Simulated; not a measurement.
Energy difference R1 → P1, each structure at its B3LYP-D3(BJ)/def2-TZVP stationary point, reached from a drawn start; harmonic modes at that level show minima.
R1, CH2F2 (SMILES FCF) (charge 0, multiplicity 1):
```json
[
 {"atom": "F", "x (Å)": "-1.0834", "y (Å)": "-0.7467", "z (Å)": "-0.0675"},
 {"atom": "C", "x (Å)": "-0.0023", "y (Å)": "0.0779", "z (Å)": "0.0086"},
 {"atom": "F", "x (Å)": "1.1266", "y (Å)": "-0.6773", "z (Å)": "-0.0892"},
 {"atom": "H", "x (Å)": "-0.0083", "y (Å)": "0.5736", "z (Å)": "0.9808"},
 {"atom": "H", "x (Å)": "-0.0324", "y (Å)": "0.7724", "z (Å)": "-0.8327"}
]
```
P1, CH2F2 (SMILES F.[CH]F) (charge 0, multiplicity 1, Z-matrix in Å and degrees):
```
C
F 1 1.2940
H 1 1.1140 2 104.53
H 1 1.8047 3 133.21 2 -179.99
F 4 0.9568 3 161.92 1 -179.97
```

P less R. No zero-point or thermal terms. One arrangement of each flexible species, with no search for the lowest. No counterpoise correction.

Correlated levels freeze the cores.

Run with an electronic-structure code. All values are computed, each at the level named.

Question: Give the reaction energy at the level wB97M-V/def2-TZVPPD.

Answer: 307 kJ/mol

Question: Predict the reaction energy from SCS-MP2/aug-cc-pVTZ.

Answer: 314 kJ/mol

Question: Give the reaction energy at the level SCS-MP2/aug-cc-pVQZ.

Answer: 315 kJ/mol
